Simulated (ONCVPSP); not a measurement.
# Cutoff test, cerium (Ce), ONCV

ONCVPSP 4.0.1 input, shortened (lines: element, Z, core and valence counts, functional; n l f; lmax; l rc ep ncon nbas qcut; lloc lpopt rc5 dvloc0; l nproj debl; icmod fcfact rcfact), PBE, scalar-relativistic:

```
  Ce 58.00    9    5        4      upf
    1    0    2.00
    2    0    2.00
    2    1    6.00
    3    0    2.00
    3    1    6.00
    3    2   10.00
    4    0    2.00
    4    1    6.00
    4    2   10.00
    4    3    1.00
    5    0    2.00
    5    1    6.00
    5    2    1.50
    6    0    1.50
    3
    0    2.35    0.00    3    6    5.30
    1    2.30    0.00    5    8    6.20
    2    3.80    0.00    3    8    3.80
    3    1.05    0.00    4    8   18.20
    4    5    0.90    0.00
    0    2    2.80
    1    2    3.90
    2    2    3.20
    3    1    3.60
    1    0.70    0.00
```

Task: For each optimised wave give the share of its norm inside rc, the residual kinetic energy above qcut (Ha) and the cutoffs (Ha) for errors of 10, 1, 0.1 and 0.01 mHa per electron.

Result:

```tsv
wave	norm inside rc	residual KE	10 mHa	1 mHa	0.1 mHa	0.01 mHa
5s	0.938	2.6e-06	6.9	9.4	11.2	13.1
6s	0.057	8.5e-07	4.8	8.4	10.6	12.4
5p	0.825	9.2e-06	9.9	13.8	16.5	20.2
p projector 2	0.145	8.5e-05	11.9	16.0	19.6	37.4
5d	0.758	5.1e-07	3.5	4.7	5.6	6.6
d projector 2	0.184	3.0e-04	5.6	6.8	15.5	34.8
4f	0.569	1.6e-06	102.3	120.6	135.8	148.6
```

The occupied waves need 121 Ha and 136 Ha for 1 and 0.1 mHa. Note: ghosts flagged at negative energy: s at -338.7 eV, p at -40.0 eV, d at -34.4 eV; no localised positive-energy state flagged. A true bound ghost makes a file unfit for plane-wave use. 1 of 4 tests not solved or not reliable.

Run time: the ONCVPSP run behind this took 4.2 s of wall time on one thread (processor not recorded).
